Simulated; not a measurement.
Reaction (ligand exchange at the Sn–N bond): `C=[N][SnH2][CH3]` + CH₃SH → `C[S][SnH2][CH3]` + `C=N`

Gas-phase electronic energies from the program, PBE0-D4/def2-TZVP geometries. CBS: MP2 limit from def2 TZ/QZ plus the TZ coupled-cluster correction, frozen cores. This one scheme is used for every species. DFT in def2-TZVPP. B3LYP here is the variant with VWN-RPA as its local correlation; programs differ in this. Elements past krypton have def2 core potentials. For Sn outer-core shells are correlated without core-valence functions, which leaves a few kJ/mol of doubt a bond. Each species was taken in one conformer, which may not be the lowest.

`C=[N][SnH2][CH3]`:

Cartesian coordinates in Å:
```
C -1.682 -1.627 0.418
N -0.895 -1.167 -0.447
Sn 0.825 -0.208 0.157
C 0.743 1.751 -0.677
H -1.537 -1.579 1.512
H -2.607 -2.129 0.100
H 0.841 -0.197 1.877
H 2.135 -1.111 -0.464
H 0.619 1.676 -1.758
H -0.103 2.295 -0.258
H 1.661 2.297 -0.460
```

CH₃SH:

Z-matrix (Å, degrees):
```
C
S 1 1.806
H 1 1.089 2 111.5
H 1 1.089 2 111.5 3 -123.8
H 1 1.090 2 106.2 3 118.1
H 2 1.342 1 97.1 3 61.9
```

`C[S][SnH2][CH3]`:

Z-matrix (Å, degrees):
```
C
S 1 1.817
H 1 1.090 2 111.7
H 1 1.091 2 111.5 3 123.3
H 1 1.090 2 106.7 3 -118.3
Sn 2 2.401 1 99.5 3 -63.8
C 6 2.139 2 109.4 1 63.9
H 6 1.714 2 107.9 1 -55.9
H 6 1.707 2 105.9 1 -175.1
H 7 1.090 6 109.5 2 58.0
H 7 1.091 6 110.0 2 178.2
H 7 1.090 6 109.9 2 -61.9
```

`C=N`:

```xyz
5

C    -0.249    0.283   -0.100
N     0.886   -0.264   -0.111
H    -1.129   -0.109    0.423
H    -0.389    1.218   -0.646
H     0.881   -1.127    0.434
```

| level | ΔE (kcal/mol) | difference from CCSD(T)/CBS |
| --- | --- | --- |
| PBE-D4 | -15.7 | 0.1 |
| r2SCAN-D4 | -15.5 | 0.3 |
| PBE0-D4 | -16.4 | -0.6 |
| ωB97X-V | -15.0 | 0.8 |
| ωB97M-V | -15.5 | 0.3 |
| PBE | -15.1 | 0.7 |
| r2SCAN | -15.3 | 0.5 |
| PBE0 | -15.9 | -0.1 |
| B3LYP | -14.4 | 1.4 |
| HF/def2-TZVPP | -15.1 | 0.7 |
| SCS-MP2/def2-TZVPP | -14.4 | 1.4 |
| CCSD/def2-TZVPP | -14.7 | 1.1 |
| CCSD(T)/def2-TZVPP | -14.7 | 1.1 |
| HF/def2-QZVPP | -14.9 | 0.9 |
| MP2/def2-QZVPP | -15.6 | 0.2 |
| SCS-MP2/def2-QZVPP | -15.0 | 0.8 |
| CCSD(T)/CBS | -15.8 | 0 |

Largest T1 diagnostic among the species: 0.013.

From PBE to PBE0 (25 % exact exchange), in def2-TZVPP and without D4, ΔE moves by −0.8 kcal/mol. The D4 term adds −0.9 kcal/mol with B3LYP and −0.6 kcal/mol with PBE0; it sums over pairs of atoms, weighted by their polarisabilities, and B3LYP, whose exchange is more repulsive, gets the larger term.

CCSD(T)/CBS has its own doubt, a few kJ/mol and more with outer-core shells, so smaller differences from it don't rank the levels.

Wall-clock times of runs on species here (5 to 12 atoms): PBE0-D4/def2-TZVPP single point (4 runs), 0.35 to 2.4 s each; r2SCAN-D4/def2-TZVPP single point (4 runs), 0.65 to 3.5 s each; wB97X-V/def2-TZVPP single point (4 runs), 0.9 to 6.5 s each; PBE0-D4/def2-TZVP vibrational analysis (3 runs), 7.5 s to 2.2 min each; CCSD(T)/def2-QZVPP single point (2 runs), 14 to 21 s each; CCSD(T)/def2-TZVPP single point (4 runs), 1.4 s to 2.7 min each. They ran on 2 to 4 threads of Arm Neoverse V2 or Intel Xeon 6975P-C (where recorded). Some hosts were shared, so the times are rough. The program was a development build.
